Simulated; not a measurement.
Results of a calculation; reference values are marked as such.
All-electron atom: Bk II in [Rn] 5f9 7s1 (the NIST ground configuration). Code: a radial shooting solver on a logarithmic mesh with Libxc functionals. Model: non-relativistic Kohn-Sham, LDA (Slater exchange, Perdew-Wang correlation), spin-polarised, spherical densities, point nucleus; open shells are filled with parallel spins first (spin-orbit coupling, left out, can overturn this in heavy ions); relativity is left out, which matters for an element this heavy.

Unscreened Slater integrals over Kohn-Sham orbitals (eV). They are taken over the spin-up orbitals.

F0(7s,7s): 5.8895
F0(7s,5f): 7.5470
G3(7s,5f): 0.29528
F0(7s,6p): 7.2619
G1(7s,6p): 0.51455
F0(7s,6s): 7.3515
G0(7s,6s): 0.29494
F0(5f,5f): 22.310
F2(5f,5f): 11.074
F4(5f,5f): 7.2311
F6(5f,5f): 5.3103
F0(5f,6p): 16.058
F2(5f,6p): 6.5010
G2(5f,6p): 3.6952
G4(5f,6p): 2.7961
F0(5f,6s): 17.577
G3(5f,6s): 4.0802
F0(6p,6p): 13.754
F2(6p,6p): 7.5017
F0(6p,6s): 14.553
G1(6p,6s): 9.9710
F0(6s,6s): 15.547

Derived for the open shells (J is the average intra-shell exchange parameter used in DFT+U). 5f: F4/F2 = 0.653, F6/F2 = 0.480, J = (286 F2 + 195 F4 + 250 F6)/6435 = 0.9176 eV.

Run time: the calculation behind this needed 0.26 s of wall time on one thread (processor not recorded).
